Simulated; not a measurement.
Reaction (formal exchange of groups at the Si–C bond): `C#CC[SiH2]C` + `C1[SiH2][SiH2]1` → `C[SiH2]C1[SiH2][SiH2]1` + `C#CC`

Calculated with an electronic-structure code (gas phase, PBE0-D4/def2-TZVP geometries, no zero-point term in ΔE). CCSD(T)/CBS is the MP2 limit (def2-TZVPP, def2-QZVPP) plus CCSD(T) − MP2 in def2-TZVPP, frozen cores. This one scheme is used for every species. One conformer a species, not always the lowest. Close contacts that the SMILES don't draw, and that count in the energies: H···Si 1.62 Å in `C[SiH2]C1[SiH2][SiH2]1`.

`C#CC[SiH2]C`:

Cartesian coordinates in Å:
```
C -0.376 -1.569 2.100
C 0.106 -0.567 1.646
C 0.642 0.631 1.041
Si -0.240 1.013 -0.594
C -0.099 -0.427 -1.770
H -0.791 -2.454 2.521
H 1.714 0.516 0.846
H 0.529 1.487 1.713
H -1.664 1.316 -0.295
H 0.391 2.234 -1.172
H 0.946 -0.627 -2.021
H -0.519 -1.327 -1.315
H -0.638 -0.227 -2.699
```

`C1[SiH2][SiH2]1`:

Z-matrix (Å, degrees):
```
C
Si 1 1.897
Si 1 1.897 2 72.6
H 1 1.088 2 117.1 3 112.0
H 1 1.088 2 117.1 3 -112.1
H 2 1.482 1 116.2 3 -111.6
H 2 1.482 1 116.2 3 111.6
H 3 1.482 1 116.2 2 111.6
H 3 1.482 1 116.2 2 -111.6
```

`C[SiH2]C1[SiH2][SiH2]1`:

Cartesian coordinates in Å:
```
C -1.520 -0.208 -1.459
Si -1.485 -0.038 0.403
C 0.262 -0.059 1.046
Si 1.365 -1.575 0.417
Si 1.562 0.914 0.219
H -1.045 0.644 -1.950
H -1.004 -1.118 -1.776
H -2.552 -0.265 -1.815
H -2.170 1.226 0.803
H -2.241 -1.165 1.020
H 0.314 0.051 2.130
H 2.470 -1.328 1.443
H 2.228 -0.352 -0.551
H 1.209 1.718 -0.975
H 2.604 1.556 1.046
```

`C#CC`:

Cartesian coordinates in Å:
```
C 1.674 0.201 0.217
C 0.493 0.059 0.064
C -0.935 -0.112 -0.121
H 2.722 0.327 0.352
H -1.482 0.762 0.240
H -1.177 -0.250 -1.177
H -1.296 -0.987 0.425
```

```json
{"level": "HF/def2-QZVPP", "ΔE (kJ/mol)": "34.4"}
{"level": "MP2/def2-QZVPP", "ΔE (kJ/mol)": "15.0"}
```

Question: What does CCSD(T)/CBS give? (Best estimate.)

Answer: The calculation gave: +13.2 kJ/mol. The listed levels differ from it by 21.2, 1.8 kJ/mol.

Largest T1 diagnostic among the species: 0.014.

From PBE to PBE0 (25 % exact exchange), in def2-TZVPP and without D4, ΔE moves by +3.2 kJ/mol. In def2-TZVPP, CCSD(T) changes the Hartree–Fock value by −22.2 kJ/mol (the triples alone add −3.3 kJ/mol) and MP2 changes it by −20.0 kJ/mol.

CCSD(T)/CBS has its own doubt, a few kJ/mol and more with outer-core shells, so smaller differences from it don't rank the levels.

Wall-clock times of runs on species here (7 to 15 atoms): PBE0-D4/def2-TZVPP single point (4 runs), 0.75 to 3.1 s each on 2 to 4 threads, plus one NVIDIA H100 GPU for one of the runs; MP2/def2-QZVPP single point (3 runs), 5.5 to 27 s each on 2 to 4 threads, plus one NVIDIA H100 GPU for one of the runs; CCSD(T)/def2-TZVPP single point (4 runs), 7 s to 2.7 min each on 2 to 4 threads, plus one NVIDIA H100 GPU for one of the runs; PBE0-D4/def2-TZVP relaxation (4 runs), 4.9 to 25 s each on 2 to 4 threads, plus one NVIDIA H100 GPU for one of the runs; PBE0-D4/def2-TZVP vibrational analysis (2 runs), 21 to 73 s each on 2 to 4 threads. They ran on various AMD EPYC and Arm Neoverse processors. The hosts and some GPUs were shared, and the program was a development build.
